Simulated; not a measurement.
Start from `C=[CH][AlH][Cl]` and change one atom or group to get `C=[CH][AlH][OH]`.

PBE0-D4/def2-TZVP geometries, multiplicity 1. Each molecule was computed in one conformer, which needn't be the lowest.

```
                                          property  `C=[CH][AlH][Cl]`
    zero-point energy (PBE0-D4/def2-TZVP) / kJ/mol              132.3
size of the dipole moment (ωB97M-V/def2-TZVPP) / D               1.78
               LUMO energy (B3LYP/def2-TZVPP) / eV              -1.89
           HOMO–LUMO gap (ωB97M-V/def2-TZVPP) / eV              10.59
               HOMO–LUMO gap (PBE/def2-TZVPP) / eV               4.46
                 HOMO energy (PBE/def2-TZVPP) / eV              -6.98
```

(1) Give the same properties after the change, and the shifts. (Estimate.)

Results:

(1) Computed: 
```tsv
property	`C=[CH][AlH][OH]`	shift
zero-point energy (PBE0-D4/def2-TZVP) / kJ/mol	163.9	31.6
size of the dipole moment (ωB97M-V/def2-TZVPP) / D	0.47	-1.31
LUMO energy (B3LYP/def2-TZVPP) / eV	-1.37	0.52
HOMO–LUMO gap (ωB97M-V/def2-TZVPP) / eV	10.85	0.26
HOMO–LUMO gap (PBE/def2-TZVPP) / eV	4.67	0.21
HOMO energy (PBE/def2-TZVPP) / eV	-6.69	0.29
```

With PBE0 the HOMO rises by 0.33 eV and the LUMO rises by 0.53 eV, so the gap widens by about 0.20 eV. PBE moves the HOMO by 0.29 eV and ωB97M-V by 0.28 eV. The zero-point energy changes by 31.6 kJ/mol with +3 modes. Dipoles are sizes alone; their direction can turn.

B3LYP here is the variant with VWN-RPA as its local correlation; programs differ in this.

Positive LUMOs are unbound, so they and the gaps depend on the basis.

Wall times of runs on species here (8 to 9 atoms): PBE0-D4/def2-TZVPP single point (2 runs), 3.5 to 12 s each; B97M-V/def2-TZVPP single point (2 runs), 9.5 to 24 s each; wB97M-V/def2-TZVPP single point (2 runs), 12 to 38 s each; PBE0-D4/def2-TZVP relaxation (2 runs), 25 to 96 s each; PBE0-D4/def2-TZVP vibrational analysis (2 runs), 2.1 to 6.6 min each. They ran on 2 threads of AMD EPYC (where recorded). Some hosts were shared, and the program was a development build.
